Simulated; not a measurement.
The numbers below are computed, except where a source is named.
The radium ion Ra+, configuration [Rn] 7s1 (the NIST ground configuration).

Level of theory: scalar-relativistic Kohn-Sham, BP86, spin-unpolarised, spherical densities, finite nucleus; Fermi nuclear charge, rms radius 5.7211 fm (a radial shooting solver on a logarithmic mesh with Libxc functionals).

Energy parts (hartree):
total: -24965.3370
kinetic: 28830.5019
electron-nucleus: -62740.8336
Hartree: 9383.5455
exchange-correlation: -438.5508

Orbitals (lengths in bohr, moments of r in powers of bohr; r(max) is where P^2 peaks; r(90%) holds 90 % of the orbital's charge):
orbital,occ.,eigenvalue (hartree),r(90%),r(max),<r>,<1/r>
1s,2,-3826.968,0.0269,0.008785,0.01457,113.5
2s,2,-703.5635,0.0954,0.05166,0.06121,26.72
2p,6,-593.1971,0.0922,0.04363,0.05639,22.83
3s,2,-174.6979,0.232,0.1459,0.1579,9.882
3p,6,-143.6729,0.241,0.1475,0.1611,8.774
3d,10,-114.8060,0.226,0.1204,0.1463,8.181
4s,2,-43.02000,0.492,0.3259,0.3439,4.293
4p,6,-32.86303,0.533,0.3463,0.3687,3.816
4d,10,-21.98625,0.569,0.3502,0.3842,3.443
4f,14,-10.23318,0.605,0.3080,0.3877,3.087
5s,2,-9.11628,1.03,0.6887,0.7317,1.891
5p,6,-6.08204,1.18,0.7650,0.8254,1.634
5d,10,-2.75793,1.46,0.8811,0.9956,1.322
6s,2,-1.49720,2.39,1.517,1.672,0.7799
6p,6,-0.82035,3.02,1.831,2.083,0.6151
7s,1,-0.28999,6.11,3.821,4.270,0.2928

The highest occupied level is 7s at -7.891 eV. The electron density at the nucleus is 4.85e+06 e/bohr^3 (large components only). Summed over all electrons, <r^2> = 78.95 bohr^2, which gives a Langevin (diamagnetic) susceptibility term of -62.5 x 10^-6 cm^3/mol. For comparison, the ionisation energy in NIST's Atomic Spectra Database is 10.147 eV (measured). In exact Kohn-Sham theory the highest level is minus the ionisation energy, but local and semilocal functionals leave it too shallow, through self-interaction and a potential that decays too fast; potentials with the right tail come closer.

Beside tabulated values, note that spin-unpolarised runs miss the spin-polarisation part of the exchange energy of open shells, and scalar-relativistic runs lack spin-orbit coupling.

Time and hardware: the calculation behind this needed 0.18 s of wall time on one thread (processor not recorded).
